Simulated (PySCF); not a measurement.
**AtS: energy against distance**

Set-up: At x2c-TZVPPall, S x2c-TZVPPall; spin-free X2C with a Gaussian nucleus (PySCF 2.14). Energies in eV from At + S in their ground configurations at the same level. State: doublet, unpaired electrons π ↑, a mixture of terms (⟨Lz²⟩ = 1.7).

All columns are PBE0. A positive dipole means At(−)S(+).

```csv
R (Å),E (eV),μ (D),Mulliken charge on At (basis-dependent),HOMO (eV),LUMO (eV),Mayer bond order,⟨S²⟩
2.066,-1.022,-1.84,0.29,-5.85,-3.78,1.69,0.75
2.162,-1.784,-1.84,0.25,-6.05,-3.94,1.63,0.76
2.258,-2.184,-1.79,0.22,-6.24,-4.09,1.57,0.76
2.330,-2.317,-1.72,0.20,-6.38,-4.19,1.52,0.76
2.402,-2.348,-1.63,0.18,-6.50,-4.27,1.47,0.76
2.474,-2.304,-1.52,0.16,-6.63,-4.34,1.42,0.76
2.570,-2.163,-1.38,0.13,-6.77,-4.42,1.35,0.76
2.690,-1.905,-1.19,0.11,-6.93,-4.49,1.27,0.76
2.834,-1.538,-0.99,0.08,-7.10,-4.54,1.18,0.77
3.026,-1.041,-0.76,0.06,-7.26,-4.89,1.00,0.87
```

A fit through these points gives, at Re = 2.392 Å, μ = -1.64 D and dμ/dR = 1.33 D/Å; the reduced mass is 27.75 u.

How strong is the fundamental in the double-harmonic approximation, I = 42.26·(dμ/dR)²/μred km/mol?

I = 42.26·(1.33)²/27.75 = 2.69 km/mol at PBE0.

⟨S²⟩ of the unrestricted solution departs from its pure value on part of the curve, where spin states mix. Spin–orbit coupling is left out, which matters for elements this heavy, above all for dissociation energies. The state is the lowest determinant that a PBE0 search found; another state may lie lower at other levels.
